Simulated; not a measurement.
The mean radii <r> (bohr) of the occupied orbitals of an atom or ion are listed with their occupations. Calculated with a radial shooting solver on a logarithmic mesh with Libxc functionals: Dirac Kohn-Sham, AM05, spin-unpolarised, spherical densities, finite nucleus; Fermi nuclear charge, rms radius of each element as measured or else 0.836 A^(1/3) + 0.57 fm.

orbital  occ.      <r>
1s1/2       2  0.01434
2s1/2       2  0.05949
2p1/2       2  0.04834
2p3/2       4  0.05816
3s1/2       2   0.1547
3p1/2       2   0.1456
3p3/2       4   0.1633
3d3/2       4   0.1411
3d5/2       6   0.1463
4s1/2       2   0.3378
4p1/2       2   0.3366
4p3/2       4   0.3725
4d3/2       4   0.3709
4d5/2       6   0.3819
4f5/2       6   0.3756
4f7/2       8   0.3812
5s1/2       2   0.7118
5p1/2       2   0.7433
5p3/2       4   0.8217
5d3/2       4   0.9304
5d5/2       4   0.9586
6s1/2       2    1.559
6p1/2       2    1.731
6p3/2       4    1.932
5f5/2       2    1.527

Name the element and its charge. Open shells, if any, fill j = l - 1/2 first.

Answer. Z = 89, actinium, charge +3: Ac3+ in [Xe] 4f14 5d8 6s2 6p6 5f2. The 1s radius gives Z: for a bare nucleus <r> = (2 gamma + 1)/(2Z) with gamma = sqrt(1 - (Z/c)^2), 0.01416 bohr for Z = 89, and screening makes it slightly larger (0.01434 here). The occupations add up to 86, and the charge is Z minus that.

The calculation behind this took 0.22 s on one thread (processor not recorded).
